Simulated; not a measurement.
Mg3+, 9 electrons, occupied as 1s1 2s2 2p6 (not the ground configuration). Calculated with a radial shooting solver on a logarithmic mesh with Libxc functionals: scalar-relativistic Kohn-Sham, PBEsol, spin-polarised, spherical densities, finite nucleus; open shells are filled with parallel spins first; Fermi nuclear charge, rms radius 3.057 fm.

Unscreened Slater integrals over Kohn-Sham orbitals (cm^-1). They are taken over the spin-up orbitals.

| integral | value |
|---|---|
| F0(2p,2p) | 339920 |
| F2(2p,2p) | 155530 |
| F0(2p,2s) | 321770 |
| G1(2p,2s) | 190000 |
| F0(2p,1s) | 479710 |
| G1(2p,1s) | 68603 |
| F0(2s,2s) | 309860 |
| F0(2s,1s) | 438600 |
| G0(2s,1s) | 35102 |
| F0(1s,1s) | 1626000 |

Run time: the run behind this took 0.13 s of wall time on one thread (processor not recorded).
